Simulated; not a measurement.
The numbers below are computed, except where a source is named.
Ionisation ladder of osmium, from Os I to Os XI. Each ion is in the ground configuration listed by NIST, and IE = E(next ion) - E(this ion). Code: a radial shooting solver on a logarithmic mesh with Libxc functionals. Model: scalar-relativistic Kohn-Sham, LDA (Slater exchange, Perdew-Wang correlation), spin-polarised, spherical densities, finite nucleus; open shells are filled with parallel spins first (spin-orbit coupling, left out, can overturn this in heavy ions); Fermi nuclear charge, rms radius 5.4126 fm.

species	configuration	E (hartree)	IE, Delta-SCF (eV)	<r> HOMO (bohr)	IE, NIST (eV)	kind	error (eV)
Os I	[Xe] 4f14 5d6 6s2	-17240.9783	8.862	1.87	8.438	exp.	+0.424
Os II	[Xe] 4f14 5d6 6s1	-17240.6526	17.982	1.77	17	semi-emp.	+0.982
Os III	[Xe] 4f14 5d6	-17239.9918	27.365	1.71	25	theory	+2.365
Os IV	[Xe] 4f14 5d5	-17238.9862	43.047	1.60	41	theory	+2.047
Os V	[Xe] 4f14 5d4	-17237.4042	56.591	1.53	55	theory	+1.591
Os VI	[Xe] 4f14 5d3	-17235.3245	70.929	1.48	70	theory	+0.829
Os VII	[Xe] 4f14 5d2	-17232.7179	85.944	1.43	85	theory	+0.844
Os VIII	[Xe] 4f14 5d1	-17229.5596	101.52	1.38	102.0	semi-emp.	-0.5
Os IX	[Xe] 4f14	-17225.8286	172.33	1.10	168.7	semi-emp.	+3.6
Os X	[Kr] 4d10 4f14 5s2 5p5	-17219.4956	192.04	1.08	190	theory	+2.0
Os XI	[Kr] 4d10 4f14 5s2 5p4	-17212.4383	211.96	1.06	213	theory	-1.0

Reference values: NIST Atomic Spectra Database (exp. = measured, semi-emp. = semi-empirical, theory = theoretical value adopted there). Errors are taken from the NIST values before rounding. The ionisation energy per charge of the ion left behind rises most, in proportion, at Os IX ([Xe] 4f14), from 12.690 to 19.148 eV. Against the entries that are not theoretical the mean signed error is +3.1 % and the largest +5.8 %. Open shells are spherical and high-spin; term and fine-structure splittings are not resolved. Spin-orbit splitting is averaged out at the scalar-relativistic level.

Time and hardware: 12 timed runs behind this took 0.25 to 3.6 s of wall time each (median 0.28 s), on one thread (processor not recorded).
